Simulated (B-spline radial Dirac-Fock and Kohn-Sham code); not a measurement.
# The Lr atom: differential elastic cross section for electrons at 426 eV

Model: relativistic (Dirac) partial waves in the static field of the Dirac-Fock atom with Furness-McCarthy exchange, without polarisation or absorption potentials. Program: a B-spline atomic structure program.

| θ (°) | dσ/dΩ (a₀²/sr) | Sherman function |
| --- | --- | --- |
| 5 | 127 | -0.003 |
| 10 | 24.0 | -0.011 |
| 15 | 6.54 | -0.009 |
| 20 | 4.12 | 0.033 |
| 25 | 3.63 | 0.068 |
| 30 | 2.79 | 0.094 |
| 35 | 1.57 | 0.127 |
| 40 | 0.518 | 0.183 |
| 45 | 0.0522 | -0.139 |
| 50 | 0.200 | -0.372 |
| 55 | 0.667 | -0.141 |
| 60 | 1.07 | -0.068 |
| 65 | 1.16 | -0.027 |
| 70 | 0.921 | 0.009 |
| 75 | 0.515 | 0.058 |
| 80 | 0.165 | 0.161 |
| 85 | 0.0142 | 0.138 |
| 90 | 0.0705 | -0.464 |
| 95 | 0.228 | -0.286 |
| 100 | 0.350 | -0.243 |
| 105 | 0.356 | -0.248 |
| 110 | 0.255 | -0.295 |
| 115 | 0.127 | -0.403 |
| 120 | 0.0578 | -0.395 |
| 125 | 0.0827 | 0.041 |
| 130 | 0.166 | 0.136 |
| 135 | 0.231 | 0.138 |
| 140 | 0.215 | 0.146 |
| 145 | 0.120 | 0.189 |
| 150 | 0.0204 | 0.440 |
| 155 | 0.0250 | -0.222 |
| 160 | 0.213 | -0.080 |
| 165 | 0.578 | -0.039 |
| 170 | 1.02 | -0.020 |
| 175 | 1.38 | -0.009 |

The total elastic cross section is 17.5 a₀², the first transport cross section 3.86 a₀² and the second, weighted with (3/2) sin²θ, 5.41 a₀². The mean deflection is ⟨1 − cos θ⟩ = 0.221, and 7.8 % of the collisions scatter beyond 90°.

On this grid of angles the cross section has minima near 45°, 85°, 120°, 150°, from interference among the few low partial waves with large phase shifts.

Values without a named source are computed, but for edge energies of neutral atoms, which are taken from tables.
